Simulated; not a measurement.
MnCl tetrapyrazinoporphyrazine (C₂₄H₈ClMnN₁₆), 50 atoms. Hardware: 2 threads of AMD EPYC 7R13 on a shared host and a share (18 GiB) of an NVIDIA H100 80GB HBM3.

The 6-31G sets use Cartesian d functions. Single mean-field runs in 6-31G, def2-SVP are fitted with def2-universal-jkfit.

How many basis functions does each of these runs have, and roughly what does it cost? PBE0-D4/def2-SVP, charge -1 quartet at the geometry of the charge 0 quintet, energy; r2SCAN-D4/def2-SVP, charge 1 sextet at the geometry of the charge 0 quintet, energy, from earlier orbitals; PBE-D4/def2-SVP, charge 0 triplet, relaxation, 13 steps; B3LYP-D4/def2-SVP, charge -1 quartet at the geometry of the charge 0 quintet, energy, from earlier orbitals; BLYP-D4/def2-SVP, charge -1 quartet at the geometry of the charge 0 quintet, energy, from earlier orbitals; LDA (SPW92)/def2-SVP, charge -1 quartet at the geometry of the charge 0 quintet, energy, from earlier orbitals; B3LYP-D4/6-31G, charge 0 quintet, energy; PBE-D4/def2-SVP, charge 0 triplet, energy with a search over starts; PBE-D4/def2-SVP, charge 1 sextet at the geometry of the charge 0 quintet, energy, from earlier orbitals; LDA (SPW92)/def2-SVP, charge 0 triplet, energy, from earlier orbitals; BLYP-D4/def2-SVP, charge 0 triplet, energy, from earlier orbitals; HF/6-31G, charge 0 quintet, energy.

Other jobs shared the machine, so times can vary by a factor of up to 3. A dash marks memory too small to be measured apart from the calling script's.

```
                                                                                                           run  functions  fitting or Cholesky vectors  wall time  peak host memory (GiB)
                                         LDA (SPW92)/def2-SVP, charge 0 triplet, energy, from earlier orbitals        649                         3568       11 s                     1.3
LDA (SPW92)/def2-SVP, charge -1 quartet at the geometry of the charge 0 quintet, energy, from earlier orbitals        649                         3568       11 s                     1.3
                                                                      B3LYP-D4/6-31G, charge 0 quintet, energy        418                         3568       12 s                       –
    r2SCAN-D4/def2-SVP, charge 1 sextet at the geometry of the charge 0 quintet, energy, from earlier orbitals        649                         3568       13 s                     1.8
                                             BLYP-D4/def2-SVP, charge 0 triplet, energy, from earlier orbitals        649                         3568       13 s                     1.4
                                                                            HF/6-31G, charge 0 quintet, energy        418                         3568       14 s                       –
       PBE-D4/def2-SVP, charge 1 sextet at the geometry of the charge 0 quintet, energy, from earlier orbitals        649                         3568       15 s                     1.4
   B3LYP-D4/def2-SVP, charge -1 quartet at the geometry of the charge 0 quintet, energy, from earlier orbitals        649                         3568       15 s                     1.4
    BLYP-D4/def2-SVP, charge -1 quartet at the geometry of the charge 0 quintet, energy, from earlier orbitals        649                         3568       16 s                     1.4
                           PBE0-D4/def2-SVP, charge -1 quartet at the geometry of the charge 0 quintet, energy        649                         3568       25 s                     1.5
                                           PBE-D4/def2-SVP, charge 0 triplet, energy with a search over starts        649                         3568       58 s                       2
                                                       PBE-D4/def2-SVP, charge 0 triplet, relaxation, 13 steps        649                         3568    2.3 min                     1.2
```
